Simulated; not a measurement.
Rn2+, 84 electrons, occupied as [Xe] 4f14 5d9 6s2 6p4 6d1 (not the ground configuration). Method: scalar-relativistic Kohn-Sham, PBE, spin-polarised, spherical densities, finite nucleus; open shells are filled with parallel spins first (spin-orbit coupling, left out, can overturn this in heavy ions); Fermi nuclear charge, rms radius 5.6915 fm; computed with a radial shooting solver on a logarithmic mesh with Libxc functionals.

X-ray form factor f0, the Fourier transform of the density (f0(0) = 84):

sin(theta)/lambda (1/angstrom),f0 (electrons)
0.05,82.879
0.1,79.937
0.15,76.044
0.2,71.914
0.25,67.925
0.3,64.207
0.4,57.562
0.5,51.759
0.6,46.680
0.8,38.509
1,32.319
1.25,26.258
1.5,21.625
2,16.061

Cost: the calculation behind this needed 0.35 s (wall time) on one thread (processor not recorded).
